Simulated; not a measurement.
Two structures of CH₃F₄Si, doublet, reached by relaxing down either side of one saddle point (PBE0-D4/def2-TZVP). Energies are electronic, without zero-point energy. Basis: def2-TZVPP and def2-QZVPP; cores frozen in the correlated methods; orbitals are unrestricted. Extrapolation: Hartree–Fock as exp(−7.88 √X), correlation as X^−2.97. First:

```xyz
9
angstrom
F 1.4389 -0.7329 -0.8391
Si -0.0577 -1.0736 -1.1304
F -0.1165 -2.1499 -2.2636
F -0.7375 -1.6555 0.1502
F -0.8178 0.2037 -1.6115
C 0.0720 1.3413 1.4123
H -0.4959 2.0374 0.8123
H -0.4371 0.6795 2.0979
H 1.1516 1.3500 1.3720
```

Second:

```tsv
atom	x (Å)	y (Å)	z (Å)
F1	1.2018	0.3864	0.3502
Si2	-0.0559	-1.3246	-1.3941
F3	-0.5465	-2.3749	-2.4785
F4	-0.6615	-1.7954	-0.0057
F5	-0.7456	0.0561	-1.7606
C6	0.3584	1.1255	1.1696
H7	-0.2865	1.7389	0.5395
H8	-0.2386	0.4343	1.7656
H9	0.9745	1.7537	1.8139
```

**Question.** Which bonds change from the first to the second?

**Answer.** SiF₄ ([F][Si]([F])([F])[F]) + CH₃ → SiF₃ ([F][Si]([F])[F]) + CH₃F ([CH3][F]); bonds formed: F1–C6; bonds broken: F1–Si2.

**Question.** Give the saddle point's structure and its height above each. (To be estimated.)

**Answer.** The calculation gives: 3.079 eV above the first and 0.880 eV above the second (CCSD(T) at an estimated basis limit (MP2 extrapolated from triple and quadruple zeta, plus CCSD(T) − MP2 in triple zeta)).
```
9
angstrom
F 0.7901 0.0489 0.0139
Si -0.0487 -1.0914 -1.1504
F 0.0514 -2.1881 -2.3085
F -0.8998 -1.8034 -0.0109
F -0.9776 0.0434 -1.7657
C 0.3161 1.1416 1.1912
H -0.2836 1.8368 0.6190
H -0.2229 0.5047 1.8800
H 1.2750 1.5075 1.5314
```

No T1 diagnostic of these runs exceeds 0.025. ⟨S²⟩ of the unrestricted Hartree–Fock references: 0.75 to 0.77 (a pure state has 0.75).

Radical steps of this kind take place in plasma deposition and etching.

Labels in which every atom is bracketed show which atoms are joined, not bond orders.

For scale, one of the runs: CCSD(T)/def2-TZVPP, 239 basis functions, launched by `dft run in.yaml --threads 4 --pin off --events-out ev --progress --plain --max-ram 46080MiB --backend cuda --devices 0, --max-vram 37GiB`. Hardware: 4 CPU threads of an AMD EPYC 7R13 and a share of one NVIDIA H100, shared host. Wall time 10 s; peak host memory 0.85 GiB.
